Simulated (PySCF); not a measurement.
A GIAO shielding run with PySCF (density fitting, non-relativistic, gas phase) on SMILES [SiH3]S[C@@H]1CCCCO1, C5H12OSSi:

```
{"job": {"kind": "nmr", "xc": "PBE0", "basis": "pcSseg-1"}, "charge": 0, "multiplicity": 1}
Si     2.694529     1.147463     0.093587
S      2.136037    -0.166892    -1.520234
C      0.568396    -0.683498    -0.766990
C     -0.606115     0.106882    -1.334605
C     -1.876829    -0.219769    -0.551534
C     -1.622436     0.019404     0.935463
C     -0.407566    -0.796442     1.370251
O      0.738512    -0.469179     0.611180
H      3.833390     1.831505    -0.507002
H      3.096170     0.384621     1.262119
H      1.615078     2.098275     0.325829
H      0.438492    -1.757862    -0.971602
H     -0.381448     1.172331    -1.248932
H     -0.718587    -0.135276    -2.391760
H     -2.145597    -1.267029    -0.713712
H     -2.702846     0.400718    -0.902716
H     -1.419683     1.078592     1.107362
H     -2.488113    -0.269885     1.532168
H     -0.619053    -1.871035     1.259742
H     -0.137480    -0.592244     2.408351
```

Hardware: 1 thread of an Arm Neoverse V1, shared host. The job also computes population analyses, field gradients, ring-centre shieldings.

Q: How large is the calculation?

A: 80 electrons, 210 basis functions and 1134 auxiliary functions.

Q: How long does it take?

A: 36 s of wall time, with 12 SCF cycles and 5 response iterations. Times on a shared host scatter by some tens of per cent.
